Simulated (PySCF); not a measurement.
Input for PySCF:
```python
from pyscf import gto, scf, dft
from pyscf.prop import polarizability

mol = gto.M(
    atom='''
C     1.27989193    0.12352179    0.00919112
C     0.00825223    0.47486055    0.00924347
H     1.58086326   -0.91147352   -0.00926160
H     2.07459801    0.84971927    0.02748105
H    -0.26659719    1.52209281    0.02807201
C    -1.13573952   -0.48243353   -0.01537878
H    -0.78376375   -1.51090673   -0.03343425
H    -1.76443256   -0.33959044    0.86334919
H    -1.75509560   -0.30553422   -0.89454124
''',
    basis='6-31+g*',
    verbose=4,
)

mf = dft.RKS(mol)
mf.xc = 'b3lyp'
mf.kernel()
alpha = mf.Polarizability().polarizability()[2, 2]
print('alpha_zz =', alpha)
```

Q: What number of basis functions does PySCF with B3LYP/6-31+G*, polarisability give?

A: 66

Q: Estimate the dipole moment that B3LYP/6-31+G*, polarisability returns for this input.

A: 0.42 D

Q: Give the Mulliken (on the basis functions themselves) charges in atom order at the level B3LYP/6-31+G*, polarisability.

A: C1 -0.46, C2 0.19, H3 0.17, H4 0.18, H5 0.17, C6 -0.87, H7 0.20, H8 0.21, H9 0.21

Q: Predict the HOMO energy from B3LYP/6-31+G*, polarisability.

A: -7.10 eV

Q: Predict the polarisability along z from B3LYP/6-31+G*, polarisability.

A: 28.3 bohr³
